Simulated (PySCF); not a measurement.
**Po³⁺ (polonium, charge +3) across methods**

[Xe] 4f14 5d10 6s2 6p1, 2P determinant. Computed with PySCF 2.14 in ANO-RCC-VTZP (8s7p5d3f2g, 93 functions), with scalar relativity by spin-free X2C-1e.

```
 method   E (hartree)  mean ε 6s α (eV)  mean ε 6s β (eV)  mean ε 6p α (eV)  Σ⟨r²⟩ (bohr²)   ⟨S²⟩
   PBE0     -22194.82           -45.349           -44.240           -31.712          44.63  0.751
    UHF  -22188.77010           -48.581           -46.224           -34.578          44.93  0.755
 r2SCAN     -22195.03           -44.287           -43.275           -30.859          44.60  0.752
 M06-2X     -22197.35           -47.251           -45.447           -33.205          44.46  0.753
  TPSSh     -22194.17           -44.431           -43.434           -30.995          44.65  0.751
    PBE     -22195.16           -43.904           -43.173           -30.495          44.64  0.751
    LDA     -22181.84           -44.317           -43.685           -30.678          44.60  0.750
r2SCAN0     -22194.74           -45.670           -44.377           -31.994          44.61  0.753
```

Spin-orbit coupling, absent here, splits the open shell strongly.
